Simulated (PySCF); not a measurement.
One change at a time: excitation energies

Method: TDDFT wB97X-D/def2-SVPD, vertical, gas phase, core orbitals frozen in the response in PySCF. Geometries: PBE0-D3(BJ)/def2-SVP; one conformer of each isolated species. Triplets are in the Tamm–Dancoff approximation. 'Strongest' means the level of largest summed f among the lowest 10 singlets; it needn't be the same kind of state in each.

Parent: `BN(C)C`, with lowest singlet excitation energy 7.11 eV, HOMO energy -9.30 eV, S1–T1 gap 1.76 eV, energy of the strongest computed level 7.11 eV, oscillator strength of the strongest level 0.29, LUMO energy 2.10 eV. Its spectrum: 7.11 eV (f 0.288); 7.22 eV (f 0.006); 7.26 eV (f 0.000); 8.54 eV (f 0.000); 8.54 eV (f 0.055).

Task: Give the shifts from the parent for: H on B replaced by OSiH3 (`CN(C)BO[SiH3]`); H on B replaced by NHCH3 (`CNBN(C)C`); H on B replaced by propynyl (`CC#CBN(C)C`); H on B replaced by vinyl (`C=CBN(C)C`); H on B replaced by cPent (`CN(C)BC1CCCC1`); H on B replaced by NMe2 (`CN(C)BN(C)C`); H on B replaced by CH2OCH3 (`COCBN(C)C`); H on B replaced by Ph (`CN(C)Bc1ccccc1`); H on B replaced by OSiMe3 (`CN(C)BO[Si](C)(C)C`).

Result: 

```tsv
change	SMILES	Δ S1 (eV)	Δ HOMO (eV)	Δ S1−T1 (eV)	Δ strongest (eV)	Δ f (strongest)	Δ LUMO (eV)
H on B replaced by OSiH3	CN(C)BO[SiH3]	-0.45	+0.55	-0.95	0.00	+0.01	-0.24
H on B replaced by NHCH3	CNBN(C)C	-1.16	+1.42	-1.63	-0.21	+0.01	+0.01
H on B replaced by propynyl	CC#CBN(C)C	-1.95	+0.62	-0.98	+1.02	+0.07	-0.75
H on B replaced by vinyl	C=CBN(C)C	-1.05	+0.55	+0.35	-1.05	+0.29	-1.00
H on B replaced by cPent	CN(C)BC1CCCC1	-0.13	+0.29	-0.34	-0.06	+0.06	-0.01
H on B replaced by NMe2	CN(C)BN(C)C	-1.22	+1.58	-1.33	-0.70	-0.03	-0.02
H on B replaced by CH2OCH3	COCBN(C)C	-0.16	+0.36	-0.36	+0.04	+0.03	-0.05
H on B replaced by Ph	CN(C)Bc1ccccc1	-1.84	+0.70	-0.51	-0.46	+0.02	-1.08
H on B replaced by OSiMe3	CN(C)BO[Si](C)(C)C	-0.54	+0.80	-1.05	-0.08	+0.02	-0.12
```

S1 falls most with H on B replaced by propynyl (-1.95 eV); all changes lower it. S1 is simply the lowest singlet of each species and needn't be the same kind of state throughout. Over these 9 changes the shifts of S1 and of the HOMO–LUMO gap correlate with r = 0.88.


Timing: 10 timed runs behind this (TDDFT wB97X-D/def2-SVPD; inputs of 12 to 25 atoms) took 36 s to 9.4 min of wall time each (median 3.4 min), on one thread of various Arm Neoverse and Intel Xeon processors. The hosts were shared with other jobs, which can slow a run.
